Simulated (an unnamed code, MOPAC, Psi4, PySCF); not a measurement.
Molecule: C4H9O, net charge 0, doublet state. SMILES: CC(C)C[O]
Coordinates optimised at B3LYP-D3(BJ)/def2-TZVP (unnamed code):
```xyz
14

C     -1.5872    -0.8095    -0.3891
C     -0.4879     0.0590     0.2198
C     -0.4238     1.4392    -0.4280
C      0.8632    -0.6557     0.1177
O      1.9248    -0.0221     0.6858
H     -2.5630    -0.3325    -0.2864
H     -1.6419    -1.7883     0.0932
H     -1.4097    -0.9716    -1.4562
H     -0.6949     0.1855     1.2881
H     -0.2590     1.3528    -1.5063
H      0.3920     2.0276    -0.0074
H     -1.3554     1.9872    -0.2768
H      0.8081    -1.6941     0.4940
H      1.1405    -0.7875    -0.9512
```
Charge 0, spin multiplicity 2.

Quantity: enthalpy of formation at 298 K, in kcal/mol. Terms: valence correlation only; non-relativistic; 6-311+G** with 5d; UHF or UKS for open shells; LANL2DZ all-electron up to Ne; 6-31G* and kin with 6d, 5d where marked; no spin-orbit coupling; dispersion terms only where a functional's name holds one. CBS marks a two-point X^-3 extrapolation of the correlation energy; Hartree-Fock from the larger set. First-principles rows: single points at B3LYP-D3(BJ) geometries (unnamed code), with unscaled harmonic terms from B3LYP/6-31G* (unnamed code) at its own minima, enthalpies of formation by atomisation with measured atoms. Semi-empirical rows: MOPAC heats of formation at their own minima for 298 K.

Coupled cluster (unnamed code) is a level with limits of its own, used here on species with T1 under 0.025 (0.045 for open shells) and stable references: CCSD(T)/CBS(cc-pVTZ,cc-pVQZ).

Value to compare with, CCSD(T)/CBS(cc-pVTZ,cc-pVQZ) (unnamed code): -11.9 kcal/mol.

```json
[
 {"level": "AM1", "program": "MOPAC", "enthalpy of formation at 298 K (kcal/mol)": "-27.9", "difference": "-16.0"},
 {"level": "HF/STO-3G", "program": "unnamed code", "enthalpy of formation at 298 K (kcal/mol)": "81.8", "difference": "93.7"},
 {"level": "HF/LANL2DZ", "program": "unnamed code", "enthalpy of formation at 298 K (kcal/mol)": "363.6", "difference": "375.5"},
 {"level": "HF/6-311+G**", "program": "unnamed code", "enthalpy of formation at 298 K (kcal/mol)": "314.1", "difference": "326.0"},
 {"level": "PBE/6-311+G**", "program": "unnamed code", "enthalpy of formation at 298 K (kcal/mol)": "-33.1", "difference": "-21.2"},
 {"level": "B3LYP/3-21G", "program": "unnamed code", "enthalpy of formation at 298 K (kcal/mol)": "4.5", "difference": "16.4"},
 {"level": "B3LYP/6-31G*", "program": "unnamed code", "enthalpy of formation at 298 K (kcal/mol)": "-13.2", "difference": "-1.3"},
 {"level": "M06-2X/6-31G* (5d)", "program": "PySCF", "enthalpy of formation at 298 K (kcal/mol)": "-19.6", "difference": "-7.7"},
 {"level": "M06-2X/6-311+G**", "program": "PySCF", "enthalpy of formation at 298 K (kcal/mol)": "-7.8", "difference": "4.1"},
 {"level": "wB97X-D/6-31G*", "program": "Psi4", "enthalpy of formation at 298 K (kcal/mol)": "-20.8", "difference": "-8.9"},
 {"level": "MP2/3-21G", "program": "unnamed code", "enthalpy of formation at 298 K (kcal/mol)": "160.7", "difference": "172.6"},
 {"level": "MP2/LANL2DZ", "program": "unnamed code", "enthalpy of formation at 298 K (kcal/mol)": "183.6", "difference": "195.5"},
 {"level": "MP2/6-311+G**", "program": "unnamed code", "enthalpy of formation at 298 K (kcal/mol)": "46.1", "difference": "58.0"},
 {"level": "B2PLYP-D3(BJ)/def2-TZVPD", "program": "unnamed code + dftd3", "enthalpy of formation at 298 K (kcal/mol)": "-2.2", "difference": "9.7"}
]
```

Among the 13 habitual levels, HF/LANL2DZ lies farthest from CCSD(T)/CBS(cc-pVTZ,cc-pVQZ) (unnamed code) (375.5 kcal/mol) and B3LYP/6-31G* nearest (-1.3); 8 of 13 lie above it, and their mean absolute difference is 99.8 kcal/mol, the median 21.2. One case shows no general order.

The levels are drawn from those run, B3LYP/6-31G* more often than the rest, none by its result; left out are runs that failed, that the program found above a lower state of the same kind, or whose <S^2> lies over 0.5 above the pure value.
